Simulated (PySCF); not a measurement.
Method: PBE-D3(BJ)/def2-TZVP // PBE-D3(BJ)/def2-SVP in PySCF. Gas-phase values, no solvent. 

Reference species: [W(Cl)6] (neutral, multiplicity 1).

charge on the central atom (Mulliken): 0.88 e
LUMO: -5.74 eV

Changed species: [W(Cl)3(CH3)3] (3 of 6 Cl replaced by CH3; the reference has 0 of 6 Cl replaced by CH3).

**Question.** Give the shifts of the charge on the central atom (Mulliken) and LUMO.

**Answer.** the charge on the central atom (Mulliken) decreases by 0.05 e, to 0.83 e; the LUMO rises by 1.24 eV, to -4.50 eV.
